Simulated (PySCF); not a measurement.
**Working out the ionisation energy of Bk**

Bk [Rn] 5f9 7s2 (high-spin determinant) → Bk⁺ [Rn] 5f9 7s1 (high-spin determinant). Computed with PySCF 2.14 in cc-pVDZ-X2C (9s8p6d4f1g, 100 functions), with scalar relativity by spin-free X2C-1e. Frozen: [Kr] 4d10 4f14. Energies in hartree (1 hartree = 27.21139 eV):

```json
{"part": "UHF", "Bk (lower)": "-32069.110196", "Bk⁺ (upper)": "-32068.926744"}
{"part": "MP2 opposite-spin", "Bk (lower)": "-0.658158", "Bk⁺ (upper)": "-0.627124"}
{"part": "MP2 same-spin", "Bk (lower)": "-0.430499", "Bk⁺ (upper)": "-0.421196"}
```

Problem. What does Hartree-Fock give?

Solution. (-32068.926744) − (-32069.110196) = 0.183452 hartree = 4.992 eV.

Problem. What do MP2 and SCS-MP2 (6/5 opposite-spin, 1/3 same-spin) give?

Solution. The opposite-spin parts differ by 0.844 eV and the same-spin parts by 0.253 eV. MP2: 4.992 + (0.844) + (0.253) = 6.089 eV. SCS-MP2: 4.992 + 1.2 × (0.844) + (0.253)/3 = 6.089 eV.

A first-order spin-orbit estimate adds 0.000 eV to MP2 (valence and next inner shell), giving 6.089 eV against 6.198 eV (measured; NIST Atomic Spectra Database, ionization energies).

One determinant can mix LS terms or lose the atom's symmetry, so its energy needn't be that of a pure term.

A double-zeta basis recovers only part of the correlation energy.

What remains against the reference includes basis incompleteness, the frozen core and correlation beyond second order.
